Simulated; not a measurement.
A set of 12 reactions (redistribution), with CCSD(T)/CBS values in kJ/mol:

```csv
reaction,ΔE
`[CH3][Al]([CH3])[N]=C=O` + `C[O][Sn]([CH3])([F])[SH]` → `[CH3][AlH][N]=C=O` + `C[O][Sn]([CH3])([F])[S]C`,64.0
`C#[C][Zr]([F])([F])[F]` + `CC(C)(C)[NH][In]([F])[F]` → `CC(C)(C)[NH][Zr]([F])([F])[F]` + `C#[C][In]([F])[F]`,-55.7
`[CH3][Al]([CH3])[SeH]` + `BC[SiH](C)F` → `B[CH2][Al]([CH3])[CH3]` + `C[SiH](F)[SeH]`,45.3
`C[SiH2]C` + `F[BH][GeH2][F]` → `C[SiH2][GeH2][F]` + `CBF`,-48.6
`CN[BH][AlH2]` + `O[SiH](S)Cl` → `CNBCl` + `O[SiH]([AlH2])S`,-17.1
`[SiH3][CH2][AlH][Br]` + `CB[SiH3]` → `[AlH2][CH2][SiH3]` + `[SiH3]BCBr`,210.7
`C[SiH](N)O[SiH3]` + `BC` → `C[SiH2]N` + `BCO[SiH3]`,237.8
`OC(F)[SiH2][SiH3]` + `N[SiH2][SiH3]` → `N[SiH2]C(O)F` + `[SiH3][SiH2][SiH3]`,-27.8
`F[Si]([SiH3])(Cl)Cl` + `CS[SiH](O)O` → `CS[Si](F)(Cl)Cl` + `O[SiH](O)[SiH3]`,15.0
`[F][AlH][SbH2]` + `CSP` → `C[S][SbH2]` + `[F][AlH][PH2]`,-19.0
`BO[SiH](S)Cl` + `CB(C)[SiH3]` → `BO[SiH]([SiH3])Cl` + `CB(C)S`,-46.1
`C[O][GaH][SH]` + `[NH2][In]([Cl])[O][SiH3]` → `C[O][Ga]([SH])[O][SiH3]` + `[NH2][InH][Cl]`,-27.7
```

Computed with an electronic-structure code on PBE0-D4/def2-TZVP structures; ΔE is electronic, products minus reactants. CCSD(T)/CBS adds triple-zeta CCSD(T) − MP2 to the extrapolated MP2 energy (def2 sets, frozen cores). This one scheme is used for every species. DFT in def2-TZVPP. B3LYP here is the variant with VWN-RPA as its local correlation; programs differ in this. Elements past krypton have def2 core potentials. For Br, Ga, Ge, In, Sb, Se, Sn, Zr outer-core shells are correlated without core-valence functions, which leaves a few kJ/mol of doubt a bond. Scalar relativity is left out up to krypton. Each species was taken in one conformer, which may not be the lowest. Close contacts that the SMILES don't draw, and that count in the energies: S···Al 2.49 Å in `O[SiH]([AlH2])S`; Br···B 2.29 Å in `[SiH3]BCBr`.

**Question.** Give the mean, mean absolute and largest difference (level minus CCSD(T)/CBS, kJ/mol) for: PBE0-D4, ωB97X-V, ωB97M-V, B2PLYP, PBE, PBE0, B3LYP, MP2/def2-TZVPP, SCS-MP2/def2-TZVPP, CCSD/def2-TZVPP, CCSD(T)/def2-TZVPP, MP2/def2-QZVPP, HF/CBS(def2), CCSD/CBS(def2). (Best estimate.)

**Answer.** The calculation gave: 
```json
{"level": "PBE0-D4", "mean": "-3.7", "mean absolute": "4.4", "largest": "-14.3"}
{"level": "ωB97X-V", "mean": "-1.6", "mean absolute": "2.7", "largest": "-9.2"}
{"level": "ωB97M-V", "mean": "-1.1", "mean absolute": "2.8", "largest": "-6.0"}
{"level": "B2PLYP", "mean": "-0.4", "mean absolute": "1.8", "largest": "-4.2"}
{"level": "PBE", "mean": "-4.8", "mean absolute": "7.1", "largest": "-21.3"}
{"level": "PBE0", "mean": "-3.0", "mean absolute": "4.4", "largest": "-13.6"}
{"level": "B3LYP", "mean": "-0.5", "mean absolute": "3.5", "largest": "-11.0"}
{"level": "MP2/def2-TZVPP", "mean": "-1.0", "mean absolute": "2.8", "largest": "-6.5"}
{"level": "SCS-MP2/def2-TZVPP", "mean": "-0.6", "mean absolute": "2.3", "largest": "-6.7"}
{"level": "CCSD/def2-TZVPP", "mean": "-0.5", "mean absolute": "2.9", "largest": "-9.8"}
{"level": "CCSD(T)/def2-TZVPP", "mean": "-1.9", "mean absolute": "2.6", "largest": "-7.4"}
{"level": "MP2/def2-QZVPP", "mean": "0.1", "mean absolute": "1.6", "largest": "7.3"}
{"level": "HF/CBS(def2)", "mean": "5.6", "mean absolute": "9.4", "largest": "32.0"}
{"level": "CCSD/CBS(def2)", "mean": "1.4", "mean absolute": "2.1", "largest": "7.1"}
```

The largest T1 diagnostic in the set is 0.017, for `C#[C][Zr]([F])([F])[F]` (customary mark 0.02).

CCSD(T)/CBS is a level of theory with its own doubt, and the functionals carry their triple-zeta basis error, so these figures describe this set and don't rank the functionals.

Wall times of runs on species here (6 to 19 atoms): PBE0-D4/def2-TZVPP single point (48 runs), 1.1 to 12 s each on 2 to 5 threads, plus one NVIDIA H100 GPU for 6 of the runs; B97M-V/def2-TZVPP single point (37 runs), 3 to 15 s each on 2 to 5 threads, plus one NVIDIA H100 GPU for 3 of the runs; wB97M-V/def2-TZVPP single point (48 runs), 3.3 to 19 s each on 2 to 5 threads, plus one NVIDIA H100 GPU for 6 of the runs; MP2/def2-QZVPP single point (44 runs), 3.5 to 41 s each on 2 to 5 threads, plus one NVIDIA H100 GPU for 6 of the runs; PBE0-D4/def2-TZVP relaxation (48 runs), 7 s to 2.3 min each on 2 to 5 threads, plus one NVIDIA H100 GPU for 7 of the runs; PBE0-D4/def2-TZVP vibrational analysis (34 runs), 34 s to 4.2 min each on 2 to 4 threads, plus one NVIDIA H100 GPU for 2 of the runs. They ran on various AMD EPYC, Arm Neoverse and Intel Xeon processors (where recorded). Some hosts and some GPUs were shared, so the times are rough. The program was a development build.
